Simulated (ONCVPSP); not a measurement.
PBE ONCV dataset for Np, non-relativistic all-electron reference.

Input for ONCVPSP 4.0.1:

```
# ATOM AND REFERENCE CONFIGURATION
# atsym  z   nc   nv     iexc    psfile
  Np 93.00   13    4        4      upf
#
#   n    l    f
    1    0    2.00
    2    0    2.00
    2    1    6.00
    3    0    2.00
    3    1    6.00
    3    2   10.00
    4    0    2.00
    4    1    6.00
    4    2   10.00
    4    3   14.00
    5    0    2.00
    5    1    6.00
    5    2   10.00
    5    3    5.00
    6    0    2.00
    6    1    6.00
    7    0    2.00
#
# PSEUDOPOTENTIAL AND OPTIMIZATION
# lmax
    3
#
#   l,   rc,      ep,       ncon, nbas, qcut
    0    3.20    0.00    3    6    4.60
    1    2.75    0.00    3    6    6.00
    2    3.20    0.04    4    7    3.20
    3    1.35    0.00    5   10   12.00
#
# LOCAL POTENTIAL
# lloc, lpopt,  rc(5),   dvloc0
    4    5    1.25    1.00
#
# VANDERBILT-KLEINMAN-BYLANDER PROJECTORs
# l, nproj, debl
    0    2    1.20
    1    2    1.70
    2    2    1.70
    3    1    1.50
#
# MODEL CORE CHARGE
# icmod, fcfact, rcfact
    0    0.00    0.00
#
# LOG DERIVATIVE ANALYSIS
# epsh1, epsh2, depsh
   -3.00    5.00    0.02
#
# OUTPUT GRID
# rlmax, drl
    6.00    0.01
#
# TEST CONFIGURATIONS
# ncnf
    4
# nvcnf
#   n    l    f
    5
    5    3    4.00
    6    0    2.00
    6    1    6.00
    7    0    2.00
    6    2    1.00
#
    5
    5    3    4.00
    6    0    2.00
    6    1    6.00
    7    0    1.00
    6    2    1.00
#
    5
    5    3    4.00
    6    0    2.00
    6    1    6.00
    7    0    0.00
    6    2    1.00
#
    5
    5    3    4.00
    6    0    2.00
    6    1    6.00
    7    0    1.00
    6    2    2.00
#
```

Command:

```bash
oncvpspnr.x < Np.dat > Np.out
```

Output (shortened: citation, most of the input echo, consistency checks and plot data are left out):

```
ONCVPSP  (Optimized Norm-Conservinng Vanderbilt PSeudopotential)
scalar-relativistic version 4.0.1

#   n    l    f        energy (Ha)
    1    0    2.00    -3.7753566E+03
    2    0    2.00    -6.5597481E+02
    2    1    6.00    -6.3487353E+02
    3    0    2.00    -1.6567808E+02
    3    1    6.00    -1.5533637E+02
    3    2   10.00    -1.3601816E+02
    4    0    2.00    -4.1843020E+01
    4    1    6.00    -3.7053752E+01
    4    2   10.00    -2.8121746E+01
    4    3   14.00    -1.5737216E+01
    5    0    2.00    -8.9914779E+00
    5    1    6.00    -7.1310509E+00
    5    2   10.00    -3.8807160E+00
    5    3    5.00    -2.6504604E-01
    6    0    2.00    -1.2571757E+00
    6    1    6.00    -7.5609481E-01
    7    0    2.00    -1.1724161E-01

Reference configufation results
  iterations    26
  all-electron total energy (Ha)   -2.63357673D+04

Begin loop to  construct optimized pseudo wave functions
and semi-local pseudopoentials for all angular momenta

Calculating optimized projector #   1

 for l=   0

    Fraction of norm inside rc  0.988224
    Optimizing pswf for qcut=   4.60 a_B^-1,  ecut=  10.58 Ha
    Residual kinetic energy error=  4.56D-08 Ha

    Energy error per electron        Cutoff
         Ha          eV             Ha
         0.01000     0.27211        1.80
         0.00100     0.02721        4.98
         0.00010     0.00272        6.55
         0.00001     0.00027        7.78

Calculating optimized projector #   2

 for l=   0

    Fraction of norm inside rc  0.131951
    Optimizing pswf for qcut=   4.60 a_B^-1,  ecut=  10.58 Ha
    Residual kinetic energy error=  7.59D-09 Ha

    Energy error per electron        Cutoff
         Ha          eV             Ha
         0.01000     0.27211        1.47
         0.00100     0.02721        4.74
         0.00010     0.00272        6.54
         0.00001     0.00027        7.91

   Wellstate for l =  1  n =  8
     eigenvalue =   0.9439
     asymptotic potential =   1.4439
     half-point radius =  5.3247

Calculating optimized projector #   1

 for l=   1

    Fraction of norm inside rc  0.899005
    Optimizing pswf for qcut=   6.00 a_B^-1,  ecut=  17.97 Ha
    Residual kinetic energy error=  4.88D-08 Ha

    Energy error per electron        Cutoff
         Ha          eV             Ha
         0.01000     0.27211        3.78
         0.00100     0.02721        8.76
         0.00010     0.00272       11.15
         0.00001     0.00027       12.93

Calculating optimized projector #   2

 for l=   1

    Fraction of norm inside rc  0.169901
    Optimizing pswf for qcut=   6.00 a_B^-1,  ecut=  17.97 Ha
    Residual kinetic energy error=  4.23D-08 Ha

    Energy error per electron        Cutoff
         Ha          eV             Ha
         0.01000     0.27211        4.29
         0.00100     0.02721        9.96
         0.00010     0.00272       12.52
         0.00001     0.00027       14.42

WARNING wellstate: localized bound state found for n= 6 l= 2
WARNING this state with energy -0.10091998
WARNING will be used for the first projector

   Wellstate for l =  2  n =  9
     eigenvalue =   1.5991
     asymptotic potential =   2.0991
     half-point radius =  6.6341

Calculating optimized projector #   1

 for l=   2

    Fraction of norm inside rc  0.577067
    Optimizing pswf for qcut=   3.20 a_B^-1,  ecut=   5.13 Ha
    Residual kinetic energy error=  3.08D-04 Ha

    Energy error per electron        Cutoff
         Ha          eV             Ha
         0.01000     0.27211        3.35
         0.00100     0.02721        4.57
         0.00010     0.00272        7.60
         0.00001     0.00027       15.59

Calculating optimized projector #   2

 for l=   2

    Fraction of norm inside rc  0.177903
    Optimizing pswf for qcut=   3.20 a_B^-1,  ecut=   5.13 Ha
    Residual kinetic energy error=  3.47D-03 Ha

    Energy error per electron        Cutoff
         Ha          eV             Ha
         0.01000     0.27211        4.44
         0.00100     0.02721        5.91
         0.00010     0.00272       10.92
         0.00001     0.00027       18.77

Calculating optimized projector #   1

 for l=   3

    Fraction of norm inside rc  0.617819
    Optimizing pswf for qcut=  12.00 a_B^-1,  ecut=  72.02 Ha
    Residual kinetic energy error=  1.12D-05 Ha

    Energy error per electron        Cutoff
         Ha          eV             Ha
         0.01000     0.27211       47.93
         0.00100     0.02721       57.83
         0.00010     0.00272       65.27
         0.00001     0.00027       73.76

Construct Vanderbilt / Kleinmman-Bylander projectors

B matrix Hermiticity error, ll=   0
   1   2    1.8990E-09

  Orthonormal projector coefficients  1.0681E+01  7.1468E-01

B matrix Hermiticity error, ll=   1
   1   2   -1.6489E-08

  Orthonormal projector coefficients  8.6621E+00  7.5694E-01

B matrix Hermiticity error, ll=   2
   1   2    2.9178E-08

  Orthonormal projector coefficients  6.2962E+00  6.9237E-01

Pseudoatom total energy  -59.811356

Diagnostic tests using Vanderbilt-Kleinman-Bylander pseudopotentials
  1 or more projectors used as specified by nproj input data

   l    rcore       rmatch      e in        delta e   norm test  slope test

   0   3.2047798   3.3020839  -1.2571757  -0.0000000   1.0000003   1.0000003
   0   3.2047798   3.3020839  -0.1172416   0.0000006   1.0000039   0.9999913

   1   2.7596162   2.8434041  -0.7560948  -0.0000007   0.9999993   0.9999986
   1   2.7596162   2.8434041   0.9439052   0.0000071   0.9999994   0.9999994

   2   3.2047798   3.3020839  -0.1009200   0.0000000   1.0000000   1.0000000
   2   3.2047798   3.3020839   1.5990800   0.0000001   1.0000000   1.0000000

   3   1.3542192   1.3953362  -0.2650460   0.0000000   1.0000000   1.0000000

 Testing for bound ghosts
   n   l    E NL Schr. Eq   E Basis Diag.   E Cutoff

       0                       -6.087415     12.67  WARNING - GHOST(-)
   1   0       -1.257176       -1.257084     12.67
   2   0       -0.117241       -0.112292     12.67

   2   1       -0.756095       -0.756077     20.50

   3   2       -0.100920       -0.099986     25.11

   4   3       -0.265046       -0.259873    268.97

 Testing for highly-localized positive-energy ghosts
       l    <radius>/rc     E Basis Diag.   E Cutoff

       1        0.196935       -0.390133     20.50  WARNING - GHOST(+)

       2        0.919204        4.128074     25.11  WARNING - GHOST(+)

Test configuration 0

   n   l     f        eae           eps        diff
   1   0  2.0000-3775.35662216
   2   0  2.0000 -655.97480940
   2   1  6.0000 -634.87352789
   3   0  2.0000 -165.67807661
   3   1  6.0000 -155.33636988
   3   2 10.0000 -136.01816333
   4   0  2.0000  -41.84302043
   4   1  6.0000  -37.05375231
   4   2 10.0000  -28.12174637
   4   3 14.0000  -15.73721636
   5   0  2.0000   -8.99147792
   5   1  6.0000   -7.13105085
   5   2 10.0000   -3.88071603
   5   3  5.0000   -0.26504604   -0.26504603    1.31D-08
   6   0  2.0000   -1.25717567   -1.25717569   -2.16D-08
   6   1  6.0000   -0.75609481   -0.75609547   -6.58D-07
   7   0  2.0000   -0.11724161   -0.11724105    5.62D-07

    Total energies and differences
      AE_ref= -2.63357673D+04  AE_tst= -2.63357673D+04  dif=  0.00D+00
      PS_ref= -5.98113564D+01  PS_tst= -5.98113564D+01  dif=  3.13D-13
      PSP excitation error= -3.13D-13

Test configuration 1

   n   l     f        eae           eps        diff
   1   0  2.0000-3775.54791864
   2   0  2.0000 -656.17718932
   2   1  6.0000 -635.07351051
   3   0  2.0000 -165.89120283
   3   1  6.0000 -155.54916393
   3   2 10.0000 -136.23008802
   4   0  2.0000  -42.05176105
   4   1  6.0000  -37.26247575
   4   2 10.0000  -28.33059595
   4   3 14.0000  -15.94759075
   5   0  2.0000   -9.19012092
   5   1  6.0000   -7.32688267
   5   2 10.0000   -4.06798585
   5   3  4.0000   -0.40939003   -0.40374842    5.64D-03
   6   0  2.0000   -1.35677588   -1.36966720   -1.29D-02
   6   1  6.0000   -0.83915875   -0.83958904   -4.30D-04
   7   0  2.0000   -0.12740722   -0.12788613   -4.79D-04
   6   2  1.0000   -0.13794919   -0.13609720    1.85D-03

    Total energies and differences
      AE_ref= -2.63357673D+04  AE_tst= -2.63355500D+04  dif=  2.17D-01
      PS_ref= -5.98113564D+01  PS_tst= -5.95950823D+01  dif=  2.16D-01
      PSP excitation error=  1.07D-03

Test configuration 2

   n   l     f        eae           eps        diff
   1   0  2.0000-3775.75561059
   2   0  2.0000 -656.38444730
   2   1  6.0000 -635.28079907
   3   0  2.0000 -166.09840507
   3   1  6.0000 -155.75636971
   3   2 10.0000 -136.43728173
   4   0  2.0000  -42.25895332
   4   1  6.0000  -37.46966756
   4   2 10.0000  -28.53778315
   4   3 14.0000  -16.15477362
   5   0  2.0000   -9.39710869
   5   1  6.0000   -7.53384406
   5   2 10.0000   -4.27485316
   5   3  4.0000   -0.61578220   -0.61087935    4.90D-03
   6   0  2.0000   -1.56298774   -1.57650267   -1.35D-02
   6   1  6.0000   -1.04486752   -1.04564272   -7.75D-04
   7   0  1.0000   -0.29154707   -0.29246125   -9.14D-04
   6   2  1.0000   -0.33269331   -0.33084224    1.85D-03

    Total energies and differences
      AE_ref= -2.63357673D+04  AE_tst= -2.63353420D+04  dif=  4.25D-01
      PS_ref= -5.98113564D+01  PS_tst= -5.93864576D+01  dif=  4.25D-01
      PSP excitation error=  3.80D-04

Test configuration 3

   n   l     f        eae           eps        diff
   1   0  2.0000-3775.99806317
   2   0  2.0000 -656.62620197
   2   1  6.0000 -635.52261191
   3   0  2.0000 -166.33997156
   3   1  6.0000 -155.99794554
   3   2 10.0000 -136.67885559
   4   0  2.0000  -42.50048172
   4   1  6.0000  -37.71119533
   4   2 10.0000  -28.77930489
   4   3 14.0000  -16.39628129
   5   0  2.0000   -9.63823402
   5   1  6.0000   -7.77492785
   5   2 10.0000   -4.51579189
   5   3  4.0000   -0.85563076   -0.85175476    3.88D-03
   6   0  2.0000   -1.80208916   -1.81645715   -1.44D-02
   6   1  6.0000   -1.28230972   -1.28348222   -1.17D-03
   6   2  1.0000   -0.55440795   -0.55247553    1.93D-03

    Total energies and differences
      AE_ref= -2.63357673D+04  AE_tst= -2.63349608D+04  dif=  8.07D-01
      PS_ref= -5.98113564D+01  PS_tst= -5.90040589D+01  dif=  8.07D-01
      PSP excitation error= -7.95D-04

Test configuration 4

   n   l     f        eae           eps        diff
   1   0  2.0000-3775.47855780
   2   0  2.0000 -656.10647808
   2   1  6.0000 -635.00280468
   3   0  2.0000 -165.82119762
   3   1  6.0000 -155.47913834
   3   2 10.0000 -136.15987397
   4   0  2.0000  -41.98185666
   4   1  6.0000  -37.19256892
   4   2 10.0000  -28.26066402
   4   3 14.0000  -15.87771684
   5   0  2.0000   -9.12008902
   5   1  6.0000   -7.25673849
   5   2 10.0000   -3.99744773
   5   3  4.0000   -0.33950295   -0.33647010    3.03D-03
   6   0  2.0000   -1.28821701   -1.30334208   -1.51D-02
   6   1  6.0000   -0.77465652   -0.77640188   -1.75D-03
   7   0  1.0000   -0.10319865   -0.10409560   -8.97D-04
   6   2  2.0000   -0.09342355   -0.09231791    1.11D-03

    Total energies and differences
      AE_ref= -2.63357673D+04  AE_tst= -2.63355500D+04  dif=  2.17D-01
      PS_ref= -5.98113564D+01  PS_tst= -5.95929464D+01  dif=  2.18D-01
      PSP excitation error= -1.11D-03
```

oncvpspnr.x prints “scalar-relativistic version” in its banner although the run is non-relativistic.

Note: ghosts flagged at negative energy: s at -165.6 eV, p at -10.6 eV; GHOST(+) flagged for d at 112.3 eV. A true bound ghost makes a file unfit for plane-wave use.

The run took about 6.9 s on one core of a shared server CPU.
